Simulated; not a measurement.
Values are calculated unless marked as measured or tabulated.
At4+, configuration [Hg] 6p1.

Level of theory: scalar-relativistic Kohn-Sham, BP86, spin-polarised, spherical densities, finite nucleus; open shells are filled with parallel spins first (spin-orbit coupling, left out, can overturn this in heavy ions); Fermi nuclear charge, rms radius 5.5391 fm (a radial shooting solver on a logarithmic mesh with Libxc functionals).

Energy parts (hartree):
part                       energy
total                 -22858.9304
kinetic                26096.6645
electron-nucleus      -57133.3856
Hartree                 8589.9494
exchange-correlation    -412.1587

Orbitals (lengths in bohr, moments of r in powers of bohr; <r^-3> diverges for s and p1/2; r(max) is where P^2 peaks):
1s up: occ. 1; eigenvalue (hartree) -3524.658; <r^2> 0.0003253; r(max) 0.009302
1s down: occ. 1; eigenvalue (hartree) -3524.657; <r^2> 0.0003253; r(max) 0.009302
2s up: occ. 1; eigenvalue (hartree) -640.3269; <r^2> 0.004910; r(max) 0.05433
2s down: occ. 1; eigenvalue (hartree) -640.3265; <r^2> 0.004910; r(max) 0.05433
2p up: occ. 3; eigenvalue (hartree) -545.0884; <r^2> 0.004236; <r^-3> 34180; r(max) 0.04555
2p down: occ. 3; eigenvalue (hartree) -545.0877; <r^2> 0.004236; <r^-3> 34180; r(max) 0.04555
3s up: occ. 1; eigenvalue (hartree) -157.4272; <r^2> 0.03151; r(max) 0.1533
3s down: occ. 1; eigenvalue (hartree) -157.4266; <r^2> 0.03151; r(max) 0.1533
3p up: occ. 3; eigenvalue (hartree) -130.3906; <r^2> 0.03293; <r^-3> 8040; r(max) 0.1541
3p down: occ. 3; eigenvalue (hartree) -130.3899; <r^2> 0.03293; <r^-3> 8040; r(max) 0.1541
3d up: occ. 5; eigenvalue (hartree) -104.0025; <r^2> 0.02731; <r^-3> 952.6; r(max) 0.1257
3d down: occ. 5; eigenvalue (hartree) -104.0018; <r^2> 0.02731; <r^-3> 952.6; r(max) 0.1257
4s up: occ. 1; eigenvalue (hartree) -38.27207; <r^2> 0.1489; r(max) 0.3434
4s down: occ. 1; eigenvalue (hartree) -38.27106; <r^2> 0.1489; r(max) 0.3434
4p up: occ. 3; eigenvalue (hartree) -29.41285; <r^2> 0.1713; <r^-3> 2019; r(max) 0.3635
4p down: occ. 3; eigenvalue (hartree) -29.41177; <r^2> 0.1713; <r^-3> 2019; r(max) 0.3635
4d up: occ. 5; eigenvalue (hartree) -19.52722; <r^2> 0.1903; <r^-3> 213.7; r(max) 0.3684
4d down: occ. 5; eigenvalue (hartree) -19.52602; <r^2> 0.1903; <r^-3> 213.7; r(max) 0.3684
4f up: occ. 7; eigenvalue (hartree) -8.71506; <r^2> 0.2070; <r^-3> 45.02; r(max) 0.3275
4f down: occ. 7; eigenvalue (hartree) -8.71373; <r^2> 0.2069; <r^-3> 45.02; r(max) 0.3275
5s up: occ. 1; eigenvalue (hartree) -8.40497; <r^2> 0.6950; r(max) 0.7357
5s down: occ. 1; eigenvalue (hartree) -8.40209; <r^2> 0.6949; r(max) 0.7358
5p up: occ. 3; eigenvalue (hartree) -5.84597; <r^2> 0.8980; <r^-3> 410.6; r(max) 0.8190
5p down: occ. 3; eigenvalue (hartree) -5.84289; <r^2> 0.8970; <r^-3> 410.8; r(max) 0.8191
5d up: occ. 5; eigenvalue (hartree) -2.99570; <r^2> 1.409; <r^-3> 31.43; r(max) 0.9630
5d down: occ. 5; eigenvalue (hartree) -2.98847; <r^2> 1.398; <r^-3> 31.61; r(max) 0.9625
6s up: occ. 1; eigenvalue (hartree) -2.14902; <r^2> 3.656; r(max) 1.663
6s down: occ. 1; eigenvalue (hartree) -2.11598; <r^2> 3.626; r(max) 1.654
6p up: occ. 1; eigenvalue (hartree) -1.56980; <r^2> 5.209; <r^-3> 64.43; r(max) 1.979
6p down: occ. 0; eigenvalue (hartree) -1.53056; <r^2> 5.222; <r^-3> 65.06; r(max) 1.971

The highest occupied level is 6p up at -42.716 eV. The density falls to 0.001 e/bohr^3 at r = 3.46 bohr. Spin moment in Bohr magnetons: 1.

Cost: the run behind this took 0.51 s of wall time on one thread (processor not recorded).
